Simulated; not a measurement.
Reactions of FGaH2Zn (`[F][GaH][ZnH]`).

Computed with an electronic-structure code on PBE0-D4/def2-TZVP structures; ΔE is electronic, products minus reactants. CBS: MP2 limit from def2 TZ/QZ plus the TZ coupled-cluster correction, frozen cores. This one scheme is used for every species. Double bonds are as drawn, so ΔE can hold a change between cis and trans. Functionals use def2-TZVPP. For Ga, Se outer-core shells are correlated without core-valence functions, which leaves a few kJ/mol of doubt a bond. Scalar relativity is left out up to krypton. Each species was taken in one conformer, which may not be the lowest.

```
                                                                   reaction  CCSD(T)/CBS(def2) (eV)
                    `[F][GaH][ZnH]` + `C[SeH]` → `C[Se][GaH][F]` + `[ZnH2]`                   -0.61
       `[F][GaH][ZnH]` + `C/C(F)=C\F` → `C/C(F)=[CH]\[ZnH]` + `[F][GaH][F]`                       ?
            `[F][GaH][ZnH]` + `FC[SiH3]` → `F[CH2][ZnH]` + `[F][GaH][SiH3]`                    0.45
               `[F][GaH][ZnH]` + `C=CCO` → `C=[CH][GaH][F]` + `O[CH2][ZnH]`                       ?
                        `[F][GaH][ZnH]` + CH₃OH → `C[O][ZnH]` + `[F][GaH2]`                    0.08
               `[F][GaH][ZnH]` + `O[SiH3]` → `[F][GaH][O][SiH3]` + `[ZnH2]`                   -0.31
          `[F][GaH][ZnH]` + `BO[SiH3]` → `[SiH3][O][ZnH]` + `[BH2][GaH][F]`                    1.24
        `[F][GaH][ZnH]` + `CO[CH2][ZnH]` → `CO[CH2][GaH][ZnH]` + `[F][ZnH]`                    0.04
     `[F][GaH][ZnH]` + `C/C=C(/C)F` → `[CH3][GaH][F]` + `C/C(F)=[CH]\[ZnH]`                    0.13
`[F][GaH][ZnH]` + `B[SiH2][SiH2]O` → `[BH2][GaH][F]` + `O[SiH2][SiH2][ZnH]`                       ?
```

Q: Fill in the missing values. (Best estimate.)

A: the program gave: `[F][GaH][ZnH]` + `C/C(F)=C\F` → `C/C(F)=[CH]\[ZnH]` + `[F][GaH][F]`: -1.47 eV; `[F][GaH][ZnH]` + `C=CCO` → `C=[CH][GaH][F]` + `O[CH2][ZnH]`: +0.69 eV; `[F][GaH][ZnH]` + `B[SiH2][SiH2]O` → `[BH2][GaH][F]` + `O[SiH2][SiH2][ZnH]`: +0.17 eV.

Largest T1 diagnostic: 0.018, for `[F][ZnH]`.

Wall times of runs on species here (3 to 12 atoms): PBE0-D4/def2-TZVPP single point (28 runs), 0.65 to 7 s each on 2 to 4 threads, plus one NVIDIA H100 GPU for one of the runs; PBE0-D4/def2-TZVP vibrational analysis (26 runs), 9 s to 3.8 min each on 2 to 4 threads, plus one NVIDIA H100 GPU for one of the runs. They ran on various AMD EPYC, Arm Neoverse and Intel Xeon processors (where recorded). Some hosts and some GPUs were shared, and the program was a development build.
